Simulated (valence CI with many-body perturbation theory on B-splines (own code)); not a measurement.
## Questions on Cf LIX

Calculated by relativistic CI+MBPT: four valence electrons over a frozen Dirac-Fock core [Kr], a basis of 9 s, 9 p, 10 d, 8 f, 5 g, 3 h, 1 i functions for each j, with the one-electron correlation potential Σ1, the two-electron term Σ2, the three-electron term Σ3, Breit, model QED; selected CI, second order for the rest (own B-spline code, finite nucleus).

The last digits are not significant, and no measured levels were compared; by estimate large intervals hold to a few tenths of a per cent, small ones and those within an open d or f shell to about a per cent. The list stops below the first excitations out of the core. Only levels of the ground parity were solved; by the run's estimate the other parity begins above the list, which can be wrong where configurations are misplaced.

Levels are named by their leading jj configuration (3d3/2^4 stands for four electrons in 3d with j = 3/2), which in mixed levels can hold well under half, so a name can repeat and another be missing.

Rates and lifetimes use the calculated energies. Strong lines usually hold to 10 to 20 %, long lifetimes can be off by a factor of two.

(1) What is the ground level?

(2) What is the ionisation energy?

(3) How well does LS coupling describe the low levels?

Results:

(1) (4d3/2^4) J=0, composition 61 % 4d4 3P + 22 % 4d4 5D + 16 % 4d4 1S.

(2) 3748.5 eV; NIST lists 3747 ± 6 eV (theoretical).

(3) Among the lowest 19 levels the leading LS term, summed over configurations, holds 50 % on average. For single configurations the figures are 50 % in LS and 99 % in jj coupling. Terms mix most in the J = 2 level at 682670 cm⁻¹, where the leading one holds 24 %.

Time and hardware: the calculation behind this took 2 min of wall time on one thread of Intel Xeon Platinum 8488C (Sapphire Rapids). The host was shared, so the time is rough.
